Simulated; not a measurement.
Program: an electronic-structure code. Geometries: PBE0-D4/def2-TZVP. ΔE: electronic, gas phase. CCSD(T)/CBS is the MP2 limit (def2-TZVPP, def2-QZVPP) plus CCSD(T) − MP2 in def2-TZVPP, frozen cores. This one scheme is used for every species. DFT in def2-TZVPP. Each species was taken in one conformer, which may not be the lowest.

Reaction (ligand exchange at a B–C bond): `BCCN` + `OCO` → `BOCO` + `CCN`

**Question.** Is it downhill or uphill in electronic energy at CCSD(T)/CBS, and by how much? (Best estimate.)

**Answer.** Computed: Downhill: ΔE = -141.0 kJ/mol.

**Question.** What do these levels give: PBE, PBE0, MP2/def2-TZVPP, SCS-MP2/def2-TZVPP, HF/CBS(def2), CCSD/CBS(def2)? (Estimate.)

**Answer.** The calculation gave: PBE -139.5, PBE0 -138.0, MP2/def2-TZVPP -143.9, SCS-MP2/def2-TZVPP -145.3, HF/CBS(def2) -146.8, CCSD/CBS(def2) -140.0 kJ/mol.

Largest T1 diagnostic among the species: 0.013.

Wall-clock times of runs on species here: PBE0-D4/def2-TZVP vibrational analysis (3 runs), 47 s to 2.6 min each. They ran on 2 threads of Arm Neoverse V2 or Intel Xeon Platinum 8375C (where recorded). Some shared hosts; development build.
